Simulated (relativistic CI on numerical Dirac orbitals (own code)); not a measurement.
**At⁴⁰⁺: q coefficients and field-shift factors**

Calculated at this level of theory: Dirac-Coulomb-Breit CI, KLI orbitals optimised for each configuration, derivatives by finite differences, unscaled Slater integrals, QED left out (own radial code, finite nucleus).

Configurations in the expansion (outside the closed core [Ar] 3d10): 4s²4p⁶4d⁹, 4s²4p⁶4d⁸4f, 4s²4p⁵4d¹⁰, 4s4p⁶4d¹⁰, 4s²4p⁵4d⁹4f, 4s4p⁶4d⁹4f, 4s²4p⁶4d⁸5s, 4s²4p⁴4d¹⁰4f. Levels of other configurations are missing.

With x = (α/α₀)² − 1 an excitation energy changes as ω = ω₀ + qx; K = 2q/ω₀ is the relative enhancement. Terms are leading LS components, so labels can repeat. The field-shift factor is F = δν/δ⟨r²⟩ for the transition from the lowest level.

Lowest level 4s²4p⁶4d⁹ ²D5/2.

```csv
Level,ω₀ (cm⁻¹),q (cm⁻¹),K,F (GHz/fm²)
4s²4p⁶4d⁹ ²D3/2,288487,295200,2.05,14.2
4s²4p⁵4d¹⁰ ²P°3/2,1962658,164300,0.167,42.2
4s²4p⁶4d⁸4f ⁴F°5/2,1972400,8638,0.00876,48.1
4s²4p⁶4d⁸4f ⁴F°7/2,1987467,17460,0.0176,48.8
4s²4p⁵4d¹⁰ ²P°3/2,2016274,159800,0.159,44.4
4s²4p⁶4d⁸4f ²I°13/2,2016617,4810,0.00477,48.9
4s²4p⁶4d⁸4f ²F°5/2,2018349,19720,0.0195,48.7
4s²4p⁶4d⁸4f ⁴G°9/2,2020339,17780,0.0176,49.4
4s²4p⁶4d⁸4f ⁴H°11/2,2036246,12540,0.0123,49.1
4s²4p⁶4d⁸4f ²G°7/2,2051881,21030,0.0205,48.4
4s²4p⁶4d⁸4f ²D°3/2,2058367,19160,0.0186,49.3
4s²4p⁶4d⁸4f ⁴I°15/2,2072673,77410,0.0747,53.7
4s²4p⁶4d⁸4f ²P°1/2,2073834,82580,0.0796,53.2
4s²4p⁶4d⁸4f ²H°9/2,2076458,46950,0.0452,51.6
4s²4p⁶4d⁸4f ²G°9/2,2083707,42930,0.0412,50.8
4s²4p⁶4d⁸4f ²P°1/2,2087727,11490,0.011,48.5
4s²4p⁶4d⁸4f ⁴H°13/2,2093314,80790,0.0772,53.5
4s²4p⁶4d⁸4f ²F°7/2,2111743,80210,0.076,52.3
4s²4p⁶4d⁸4f ²H°11/2,2117206,78990,0.0746,53.9
4s²4p⁶4d⁸4f ²F°5/2,2134224,43220,0.0405,51.7
4s²4p⁶4d⁸4f ²G°9/2,2152781,83740,0.0778,53.5
4s²4p⁶4d⁸4f ²P°3/2,2172641,167200,0.154,55.3
4s²4p⁶4d⁸4f ⁴G°11/2,2174472,84840,0.078,54.9
```

At this charge energies of transitions that change n are usually good to better than 1 %, and those within a shell (Δn = 0) to a few per cent.
